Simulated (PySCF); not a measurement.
C7H7O, charge -1, singlet, at a GFN2-xTB geometry (a state made from the parent by changing its charge) (in this run its highest filled SCF level lies above zero, so its values depend strongly on the basis, on diffuse functions most of all); B3LYP5/STO-3G (PySCF).

Here is a job for PySCF.
```python
from pyscf import gto, scf, dft

mol = gto.M(
    atom='''
C    -2.80440527   -0.31983126   -0.10487125
C    -1.31030712   -0.14421460   -0.03903161
C    -0.45842550   -1.24544328    0.02167452
C     0.90566386   -1.10456067    0.06658548
C     1.54906595    0.17461857    0.05274247
O     2.80199305    0.31401844    0.09373218
C     0.64213935    1.27991363   -0.01033464
C    -0.72041835    1.11651886   -0.05453417
H    -3.14599719   -1.06490403    0.61780869
H    -3.12362154   -0.65598717   -1.09763053
H    -3.31364917    0.62097561    0.10767569
H    -0.89468189   -2.24362121    0.03570709
H     1.53818816   -1.98539958    0.11611069
H     1.06624796    2.27906348   -0.02166704
H    -1.36230838    1.99571769   -0.10124677
''',
    basis='sto-3g',
    charge=-1,
    verbose=4,
)

mf = dft.RKS(mol)
mf.xc = 'b3lyp5'
mf.kernel()
```

It wrote (shortened):

```
PySCF version 2.14.0

[INPUT] verbose = 4
[INPUT] num. atoms = 15
[INPUT] num. electrons = 58
[INPUT] charge = -1
[INPUT] spin (= nelec alpha-beta = 2S) = 0
[INPUT] symmetry False subgroup None
[INPUT] Mole.unit = angstrom
[INPUT] Symbol           X                Y                Z      unit          X                Y                Z       unit  Magmom
[INPUT]  1 C     -2.804405270000  -0.319831260000  -0.104871250000 AA   -5.299557902587  -0.604393487475  -0.198177940841 Bohr   0.0
[INPUT]  2 C     -1.310307120000  -0.144214600000  -0.039031610000 AA   -2.476121595868  -0.272526097164  -0.073759053101 Bohr   0.0
[INPUT]  3 C     -0.458425500000  -1.245443280000   0.021674520000 AA   -0.866298643517  -2.353546702880   0.040958906681 Bohr   0.0
[INPUT]  4 C      0.905663860000  -1.104560670000   0.066585480000 AA    1.711456656316  -2.087317154266   0.125828321073 Bohr   0.0
[INPUT]  5 C      1.549065950000   0.174618570000   0.052742470000 AA    2.927310394389   0.329981273563   0.099668823433 Bohr   0.0
[INPUT]  6 O      2.801993050000   0.314018440000   0.093732180000 AA    5.294999467435   0.593408849663   0.177128149258 Bohr   0.0
[INPUT]  7 C      0.642139350000   1.279913630000  -0.010334640000 AA    1.213467505306   2.418686223798  -0.019529639196 Bohr   0.0
[INPUT]  8 C     -0.720418350000   1.116518860000  -0.054534170000 AA   -1.361393376611   2.109914858312  -0.103054645730 Bohr   0.0
[INPUT]  9 H     -3.145997190000  -1.064904030000   0.617808690000 AA   -5.945073077751  -2.012376965646   1.167489221476 Bohr   0.0
[INPUT] 10 H     -3.123621540000  -0.655987170000  -1.097630530000 AA   -5.902789227392  -1.239636092529  -2.074221087661 Bohr   0.0
[INPUT] 11 H     -3.313649170000   0.620975610000   0.107675690000 AA   -6.261889404192   1.173473832935   0.203477564374 Bohr   0.0
[INPUT] 12 H     -0.894681890000  -2.243621210000   0.035707090000 AA   -1.690703740708  -4.239829614165   0.067476620805 Bohr   0.0
[INPUT] 13 H      1.538188160000  -1.985399580000   0.116110690000 AA    2.906754350449  -3.751861454027   0.219417404234 Bohr   0.0
[INPUT] 14 H      1.066247960000   2.279063480000  -0.021667040000 AA    2.014916625276   4.306805797698  -0.040944771530 Bohr   0.0
[INPUT] 15 H     -1.362308380000   1.995717690000  -0.101246770000 AA   -2.574389735400   3.771359856050  -0.191328666297 Bohr   0.0

nuclear repulsion = 332.270278689558
number of shells = 31
number of NR pGTOs = 141
number of NR cGTOs = 47
basis = sto-3g
ecp = {}

******** <class 'pyscf.dft.rks.RKS'> ********
method = RKS
initial guess = minao
damping factor = 0
level_shift factor = 0
DIIS = <class 'pyscf.scf.diis.CDIIS'>
diis_start_cycle = 1
diis_space = 8
diis_damp = 0
SCF conv_tol = 1e-09
SCF conv_tol_grad = None
SCF max_cycles = 50
direct_scf = True
direct_scf_tol = 1e-13
XC library pyscf.dft.libxc version 7.1.2
    S. Lehtola, C. Steigemann, M. J. T. Oliveira, and M. A. L. Marques,  SoftwareX 7, 1–5 (2018)
XC functionals = b3lyp5
    P. A. M. Dirac,  Math. Proc. Cambridge Philos. Soc. 26, 376 (1930)
    F. Bloch,  Z. Phys. 57, 545 (1929)
    A. D. Becke,  Phys. Rev. A 38, 3098 (1988)
    C. Lee, W. Yang, and R. G. Parr,  Phys. Rev. B 37, 785 (1988)
    B. Miehlich, A. Savin, H. Stoll, and H. Preuss,  Chem. Phys. Lett. 157, 200 (1989)
    S. H. Vosko, L. Wilk, and M. Nusair,  Can. J. Phys. 58, 1200 (1980)
radial grids:
    Treutler-Ahlrichs [JCP 102, 346 (1995); DOI:10.1063/1.469408] (M4) radial grids

becke partition: Becke, JCP 88, 2547 (1988); DOI:10.1063/1.454033
pruning grids: <function nwchem_prune>
grids dens level: 3
symmetrized grids: False
atomic radii adjust function: <function treutler_atomic_radii_adjust>
small_rho_cutoff = 0
Set gradient conv threshold to 3.16228e-05
Initial guess from minao.
tot grids = 181568
init E= -343.002593371173
  HOMO = -0.20600259157323  LUMO = -0.0119449317520608  gap/eV = 5.28058
cycle= 1 E= -341.316293291527  delta_E= 1.69  |g|= 0.614  |ddm|=  5.5
  HOMO = 0.325210708342835  LUMO = 0.425621302890051  gap/eV = 2.73231
cycle= 2 E= -337.956524580681  delta_E= 3.36  |g|= 2.49  |ddm|= 4.43
  HOMO = 0.18632509292304  LUMO = 0.379768814474116  gap/eV = 5.26387
cycle= 3 E= -341.454352849493  delta_E= -3.5  |g|= 0.328  |ddm|=  4.1
  HOMO = 0.173577973163722  LUMO = 0.330681156731142  gap/eV = 4.27500
cycle= 4 E= -341.492037617867  delta_E= -0.0377  |g|= 0.0949  |ddm|= 0.525
  HOMO = 0.150500355364738  LUMO = 0.329963304480542  gap/eV = 4.88344
cycle= 5 E= -341.492026364959  delta_E= 1.13e-05  |g|= 0.0794  |ddm|= 0.19
  HOMO = 0.156657345262601  LUMO = 0.334586868203797  gap/eV = 4.84171
cycle= 6 E= -341.494466271798  delta_E= -0.00244  |g|= 0.025  |ddm|= 0.128
  HOMO = 0.161120830933392  LUMO = 0.33503073580068  gap/eV = 4.73233
cycle= 7 E= -341.494689843998  delta_E= -0.000224  |g|= 0.00588  |ddm|= 0.0361
  HOMO = 0.161700001927748  LUMO = 0.334759499174155  gap/eV = 4.70919
cycle= 8 E= -341.494701547955  delta_E= -1.17e-05  |g|= 0.00179  |ddm|= 0.00837
  HOMO = 0.161744245472458  LUMO = 0.334741705108091  gap/eV = 4.70750
cycle= 9 E= -341.494702537903  delta_E= -9.9e-07  |g|= 0.000256  |ddm|= 0.00248
  HOMO = 0.161764077397417  LUMO = 0.334729446635678  gap/eV = 4.70663
cycle= 10 E= -341.494702559083  delta_E= -2.12e-08  |g|= 9.32e-05  |ddm|= 0.000406
  HOMO = 0.161776774825858  LUMO = 0.334732083923477  gap/eV = 4.70635
cycle= 11 E= -341.494702562  delta_E= -2.92e-09  |g|= 1.27e-05  |ddm|= 0.000138
  HOMO = 0.161778147369706  LUMO = 0.334732344992255  gap/eV = 4.70632
cycle= 12 E= -341.494702562018  delta_E= -1.8e-11  |g|= 9.73e-06  |ddm|= 3.06e-05
  HOMO = 0.161778801402281  LUMO = 0.334731887370771  gap/eV = 4.70629
Extra cycle  E= -341.494702561961  delta_E= 5.76e-11  |g|= 1.62e-05  |ddm|= 4.26e-05
converged SCF energy = -341.494702561961
```
